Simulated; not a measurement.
`CSC#C[SeH]` + `[SiH3][SeH]` → `[SeH][SiH2][SeH]` + `C#CSC` at 700 K and 1 bar (formal exchange of groups at the Se–C bond).

Calculated with an electronic-structure code (gas phase, PBE0-D4/def2-TZVP geometries, no zero-point term in ΔE). CCSD(T)/CBS adds triple-zeta CCSD(T) − MP2 to the extrapolated MP2 energy (def2 sets, frozen cores). For Se outer-core shells are correlated without core-valence functions, which leaves a few kJ/mol of doubt a bond. Scalar relativity is left out up to krypton. One conformer a species, not always the lowest.

```tsv
species	CCSD(T)/CBS energy (Eh)	H − E (kJ/mol)	S (J/(mol·K))
`CSC#C[SeH]`	-2914.96388	220.7	466.7
`[SiH3][SeH]`	-2692.20088	133.3	356.0
`[SeH][SiH2][SeH]`	-5092.94208	151.2	428.0
`C#CSC`	-514.26192	208.7	388.1
```

H − E and S are ideal-gas, rigid-rotor, harmonic terms from PBE0-D4/def2-TZVP, for one conformer and one mirror image of each species. 1 Eh = 2625.50 kJ/mol, R = 8.31446 J/(mol·K).

Question: By hand: ΔE, ΔH, ΔS and ΔG.

Answer: ΔE = (-5092.94208) + (-514.26192) − (-2914.96388) − (-2692.20088) = -0.03924 Eh = -103.0 kJ/mol. Δ(H − E) = 151.2 + 208.7 − 220.7 − 133.3 = 5.9, so ΔH = -97.1 kJ/mol. ΔS = 428.0 + 388.1 − 466.7 − 356.0 = -6.6 J/(mol·K). ΔG = -97.1 − 700 × (-6.6)/1000 = -92.5 kJ/mol.

Question: By hand: the equilibrium constant, and the temperature at which ΔG would vanish if ΔH and ΔS stayed fixed.

Answer: log₁₀ K = −ΔG/(RT ln 10) = 6.9. ΔG = 0 at ΔH/ΔS = 14712 K, far beyond where these terms or the molecules hold.

The number of gas molecules stays the same, so ΔS is small and ΔH decides. A doubt of 5 kJ/mol in ΔE shifts log₁₀ K by 0.4 here. Other conformers and mirror images would add mixing entropy, several J/(mol·K) or more a flexible species. These are equilibria of isolated gas molecules and say nothing of rates. Largest T1 diagnostic: 0.012 (customary marks: 0.02 for closed shells, 0.045 for open ones).

Wall-clock times of runs on species here (6 to 9 atoms): PBE0-D4/def2-TZVP relaxation (4 runs), 6.5 to 37 s each; PBE0-D4/def2-TZVP vibrational analysis (4 runs), 33 s to 2.4 min each. They ran on 2 to 4 threads of Arm Neoverse V1 or Arm Neoverse V2 (where recorded). Some hosts were shared with other jobs. The program was a development build.
